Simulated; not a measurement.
Species: the plutonium ion Pu40+. Configuration: [Kr] 4d10 4f8 (the NIST ground configuration). Calculated with a radial shooting solver on a logarithmic mesh with Libxc functionals: Dirac Kohn-Sham, LB94 model potential, spin-unpolarised, spherical densities, finite nucleus; open shells fill j = l - 1/2 first; Fermi nuclear charge, rms radius 5.8948 fm.

X-ray form factor f0, the Fourier transform of the density (f0(0) = 54):

| sin(theta)/lambda (1/angstrom) | f0 (electrons) |
|---|---|
| 0.05 | 53.937 |
| 0.1 | 53.750 |
| 0.15 | 53.441 |
| 0.2 | 53.012 |
| 0.25 | 52.468 |
| 0.3 | 51.814 |
| 0.4 | 50.205 |
| 0.5 | 48.245 |
| 0.6 | 46.007 |
| 0.8 | 41.005 |
| 1 | 35.802 |
| 1.25 | 29.759 |
| 1.5 | 24.763 |
| 2 | 18.268 |

Timing: the calculation behind this needed 0.12 s of wall time on one thread (processor not recorded).
